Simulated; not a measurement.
Results of a calculation; reference values are marked as such.
All-electron atom: Be II in [He] 2p1 (not the ground configuration).

Level of theory: scalar-relativistic Kohn-Sham, BLYP, spin-polarised, spherical densities, point nucleus; open shells are filled with parallel spins first (a radial shooting solver on a logarithmic mesh with Libxc functionals).

Energy parts (Ry):
total: -28.37693
kinetic: 28.29471
electron-nucleus: -63.21804
Hartree: 11.60080
exchange-correlation: -5.05440

Orbitals (lengths in bohr, moments of r in powers of bohr; r(max) is where P^2 peaks):
| orbital | occ. | eigenvalue (Ry) | <r^4> | r(max) | <r> | <1/r> |
|---|---|---|---|---|---|---|
| 1s up | 1 | -8.70893 | 0.1562 | 0.2651 | 0.4197 | 3.673 |
| 1s down | 1 | -8.68835 | 0.1544 | 0.2649 | 0.4188 | 3.679 |
| 2s up | 0 | -1.04997 | 62.65 | 1.853 | 2.252 | 0.6350 |
| 2p up | 1 | -0.76047 | 87.47 | 1.825 | 2.333 | 0.5504 |

The highest occupied level is 2p up at -10.347 eV. The configuration is held as typed, so some empty levels lie below it. The density falls to 0.001 e/bohr^3 at r = 3.50 bohr. Spin moment in Bohr magnetons: 1. Summed over all electrons, <r^2> = 7.131 bohr^2, which gives a Langevin (diamagnetic) susceptibility term of -5.65 x 10^-6 cm^3/mol.

Timing: the calculation behind this took 0.05 s (wall time) on one thread (processor not recorded).
